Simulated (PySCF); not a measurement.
Someone meant to run CAMB3LYP/6-31G, TDA run with PySCF on C2H7Al, charge +1, doublet, at a GFN2-xTB geometry (such geometries of metal compounds can be far from the true shape) (a state made from the parent by changing its charge; the spin is typed, not shown lowest).

PySCF was given this input:
```python
from pyscf import gto, scf, dft, tdscf

mol = gto.Mole()
mol.atom = '''
    Al    0.215750   -0.058623   -0.174075
    C    -0.491612   -1.822315    0.463566
    H     0.095499   -2.581909   -0.080292
    H    -1.557255   -1.946942    0.232044
    H    -0.342761   -1.950567    1.543594
    C     0.062029    1.939041   -0.116963
    H     0.903838    2.310370   -0.726008
    H     0.147880    2.329896    0.905089
    H    -0.884248    2.283969   -0.553600
    H     1.409788   -0.383066   -1.137467
'''
mol.basis = '6-31g'
mol.charge = 1
mol.spin = 1
mol.verbose = 4
mol.build()

mf = dft.UKS(mol)
mf.xc = 'camb3lyp'
mf.max_cycle = 2
mf.kernel()
td = mf.TDA()
td.nstates = 5
td.kernel()
td.analyze()
```

The log (banner, timings and long lists left out):

```
eigh lindep = 1e-12
eigh level_shift = 0
eigh max_cycle = 100

WARN: Ground state SCF is not converged

Excitation energies (eV)
[2.01312914 2.10397397 2.12715634 2.19367355 3.7042085 ]

** Excitation energies and oscillator strengths **
Excited State   1:      2.01313 eV    615.88 nm  f=0.0000
      14b ->   16b      0.99581
Excited State   2:      2.10397 eV    589.29 nm  f=0.0005
      12b ->   16b     -0.99486
Excited State   3:      2.12716 eV    582.86 nm  f=0.0330
      13b ->   16b      0.98573
Excited State   4:      2.19367 eV    565.19 nm  f=0.0009
      11b ->   16b     -0.99626
Excited State   5:      3.70421 eV    334.71 nm  f=0.0000
      16a ->   17a     -0.20099
      15b ->   17b      0.97441

** Transition electric dipole moments (AU) **
state          X           Y           Z        Dip. S.      Osc.
  1        -0.0160      0.0043      0.0129      0.0004      0.0000
  2         0.0783     -0.0212     -0.0632      0.0106      0.0005
  3        -0.1209     -0.7789      0.1124      0.6339      0.0330
  4        -0.0857     -0.0209     -0.0992      0.0176      0.0009
  5         0.0014     -0.0004     -0.0012      0.0000      0.0000

** Transition velocity dipole moments (imaginary part, AU) **
state          X           Y           Z        Dip. S.      Osc.
  1         0.0014     -0.0004     -0.0011      0.0000      0.0000
  2        -0.0053      0.0014      0.0043      0.0000      0.0004
  3         0.0004     -0.0042      0.0019      0.0000      0.0002
  4         0.0071     -0.0008      0.0091      0.0001      0.0011
  5         0.0000     -0.0000     -0.0000      0.0000      0.0000

** Transition magnetic dipole moments (imaginary part, AU) **
state          X           Y           Z
  1         0.4950     -0.1345     -0.3994
  2         0.0343     -0.0093     -0.0276
  3        -0.2068     -0.0086     -0.2534
  4        -0.0460     -0.2071      0.0127
  5        -0.4679      0.1271      0.3775
```

Problem. Diagnose this run.

Solution. The response ran on an unconverged SCF. The run doesn't converge: `WARN: Ground state SCF is not converged`. Mend: converge the SCF first.
```diff
 mf.xc = 'camb3lyp'
-mf.max_cycle = 2
 mf.kernel()
```
The mended run converges to -322.38170 Eh.
